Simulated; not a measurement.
Reactions of `C=C[SiH2][SiH3]`.

Calculated with an electronic-structure code (gas phase, PBE0-D4/def2-TZVP geometries, no zero-point term in ΔE). CCSD(T)/CBS is the MP2 limit (def2-TZVPP, def2-QZVPP) plus CCSD(T) − MP2 in def2-TZVPP, frozen cores. This one scheme is used for every species. def2 core potentials past Kr. For Sc, Sn outer-core shells are correlated without core-valence functions, which leaves a few kJ/mol of doubt a bond. Scalar relativity is left out up to krypton. One conformer a species, not always the lowest.

```tsv
reaction	CCSD/CBS(def2) (kJ/mol)	HF/CBS(def2) (kJ/mol)	CCSD(T)/CBS(def2) (kJ/mol)
`C=C[SiH2][SiH3]` + `BN(CC)[SiH2]Cl` → `BN([SiH2][SiH3])[SiH2]Cl` + `C=CCC`	-76	-81	-75
`C=C[SiH2][SiH3]` + `O[SiH](F)F` → `C=C[SiH2]O[SiH](F)F` + SiH₄	-116	-142	-113
`C=C[SiH2][SiH3]` + `C[O][AlH][NH2]` → `[NH2][AlH][O][SiH2][SiH3]` + `C=CC`	-181	-186	-179
`C=C[SiH2][SiH3]` + `OB(S)Cl` → `C=C[SiH2]B(O)Cl` + `[SiH3]S`	30	30	31
`C=C[SiH2][SiH3]` → `[SiH3]/C=C/[SiH3]`	2	-5	3
`C=C[SiH2][SiH3]` + `[OH][Sc]([Cl])[Cl]` → `[SiH3][O][Sc]([Cl])[Cl]` + `C=C[SiH3]`	-112	-137	-109
`C=C[SiH2][SiH3]` + `[OH][SnH3]` → `C=C[O][SnH3]` + `[SiH3][SiH3]`	48	40	47
`C=C[SiH2][SiH3]` + `CO[SiH](O)[SiH](O)O` → `CO[SiH](O)[SiH3]` + `C=C[SiH2][SiH](O)O`	-5	-1	-7
`C=C[SiH2][SiH3]` + `N[CH2][ZnH]` → `N[CH]([SiH3])[ZnH]` + `C=C[SiH3]`	8	9	7
`C=C[SiH2][SiH3]` + `OBCl` → `[SiH3][SiH2]OBCl` + `C=C`	-79	-94	-76
```

Largest T1 diagnostic: 0.015, for `[OH][Sc]([Cl])[Cl]`.

Wall times of runs on species here (5 to 15 atoms): PBE0-D4/def2-TZVPP single point (28 runs), 0.45 to 9 s each on 2 to 4 threads, plus one NVIDIA H100 GPU for 5 of the runs; CCSD(T)/def2-QZVPP single point (6 runs), 7 s to 4.8 min each on 2 to 4 threads, plus one NVIDIA H100 GPU for 3 of the runs. They ran on various AMD EPYC, Arm Neoverse and Intel Xeon processors (where recorded). Some hosts and some GPUs were shared with other jobs. The program was a development build.
